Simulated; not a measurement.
Start from `C#[C][Zr]([OH])([C]#C)[C]#C` and change one atom or group to get `C#[C][Zr]([C]#C)([C]#C)[C]#C`.

PBE0-D4/def2-TZVP geometries, multiplicity 1. Each molecule was computed in one conformer, which needn't be the lowest.

Elements past krypton have def2 core potentials.

```tsv
property	`C#[C][Zr]([OH])([C]#C)[C]#C`
LUMO energy (ωB97M-V/def2-TZVPP) / eV	-0.21
HOMO–LUMO gap (B3LYP/def2-TZVPP) / eV	5.34
LUMO energy (PBE0/def2-TZVPP) / eV	-2.18
HOMO–LUMO gap (PBE/def2-TZVPP) / eV	3.85
size of the dipole moment (ωB97M-V/def2-TZVPP) / D	1.30
size of the dipole moment (B3LYP/def2-TZVPP) / D	1.21
```

**Question.** What does the change do to each property? (Estimate.)

**Answer.** Computed: 
```tsv
property	`C#[C][Zr]([C]#C)([C]#C)[C]#C`	shift
LUMO energy (ωB97M-V/def2-TZVPP) / eV	-0.75	-0.54
HOMO–LUMO gap (B3LYP/def2-TZVPP) / eV	5.01	-0.33
LUMO energy (PBE0/def2-TZVPP) / eV	-2.72	-0.54
HOMO–LUMO gap (PBE/def2-TZVPP) / eV	3.53	-0.32
size of the dipole moment (ωB97M-V/def2-TZVPP) / D	0.00	-1.30
size of the dipole moment (B3LYP/def2-TZVPP) / D	0.00	-1.21
```

With PBE0 the HOMO falls by 0.19 eV and the LUMO falls by 0.54 eV, so the gap narrows by about 0.35 eV. PBE moves the HOMO by -0.20 eV and ωB97M-V by -0.20 eV. The zero-point energy changes by 14.8 kJ/mol with +3 modes.

B3LYP here is the variant with VWN-RPA as its local correlation; programs differ in this.

Wall-clock times of runs on species here (12 to 13 atoms): PBE0-D4/def2-TZVPP single point (2 runs), 3.5 to 11 s each; wB97M-V/def2-TZVPP single point (2 runs), 8.5 to 9.1 s each; PBE0-D4/def2-TZVP relaxation (2 runs), 25 to 29 s each; PBE0-D4/def2-TZVP vibrational analysis (2 runs), 2.8 to 3 min each. They ran on one NVIDIA H100 GPU, with 2 threads of AMD EPYC 7R13. The hosts and some GPUs were shared, so the times are rough. The program was a development build.
